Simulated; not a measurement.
Reactions of `[F][Sb]([SiH3])[Cl]`.

Calculated with an electronic-structure code (gas phase, PBE0-D4/def2-TZVP geometries, no zero-point term in ΔE). CCSD(T)/CBS adds triple-zeta CCSD(T) − MP2 to the extrapolated MP2 energy (def2 sets, frozen cores). This one scheme is used for every species, atoms too. Functionals use def2-TZVPP. B3LYP here is the variant with VWN-RPA as its local correlation; programs differ in this. Open shells (•) are unrestricted, without spin–orbit coupling. Spin–orbit coupling would lower the free atoms: a little for Cl, F, Si. Elements past krypton have def2 core potentials. Bonds to Sb are less sure, by a few kJ/mol each and by 10 to 20 or more in all where they break to atoms, as the def2 sets lack core-valence functions. Each species was taken in one conformer, which may not be the lowest.

| reaction | B3LYP-D4 (kJ/mol) | CCSD(T)/def2-SVP (kJ/mol) |
| --- | --- | --- |
| `[F][Sb]([SiH3])[Cl]` → Cl• + F• + 3 H• + Sb• + Si• | 1928 | 1693 |
| `[F][Sb]([SiH3])[Cl]` + H–F → `[F][Sb]([F])[Cl]` + SiH₄ | -63 | -55 |
| `[F][Sb]([SiH3])[Cl]` + SiH₄ → `[SiH3][Sb]([SiH3])[Cl]` + H–F | 13 | 0 |
| `[F][Sb]([SiH3])[Cl]` + HCl → `[SiH3][Sb]([Cl])[Cl]` + H–F | -30 | -27 |
| `[F][Sb]([SiH3])[Cl]` → Cl• + `[F][Sb][SiH3]`• | 330 | 288 |
| `[F][Sb]([SiH3])[Cl]` + H–F → `[F][Sb]([F])[SiH3]` + HCl | 26 | 23 |
| `[F][Sb]([SiH3])[Cl]` → `[F][Sb][Cl]`• + `[SiH3]`• | 221 | 209 |
| `[F][Sb]([SiH3])[Cl]` + H₂ → `[F][SbH][SiH3]` + HCl | 69 | 39 |
| `[F][Sb]([SiH3])[Cl]` + `CCO` → `CC[O][Sb]([SiH3])[Cl]` + H–F | 23 | 17 |
| `[F][Sb]([SiH3])[Cl]` + H₂ → `[SiH3][SbH][Cl]` + H–F | 32 | 4 |

(1) Give the CCSD(T)/CBS values in the same order. (Best estimate.)

Largest T1 diagnostic: 0.016, for `[F][Sb][SiH3]`•.

Answers

(1) Computed: 1937, -56, -2, -36, 347, 32, 241, 65, 14, 21 kJ/mol.

Wall times of runs on species here (2 to 14 atoms): PBE0-D4/def2-TZVPP single point (16 runs), 0.05 to 7.5 s each on 2 to 4 threads, plus one NVIDIA H100 GPU for one of the runs; PBE0-D4/def2-TZVP vibrational analysis (16 runs), 0.15 s to 7 min each on 2 to 4 threads, plus one NVIDIA H100 GPU for one of the runs. They ran on various AMD EPYC and Arm Neoverse processors (where recorded). Some hosts and some GPUs were shared, so the times are rough. The program was a development build.
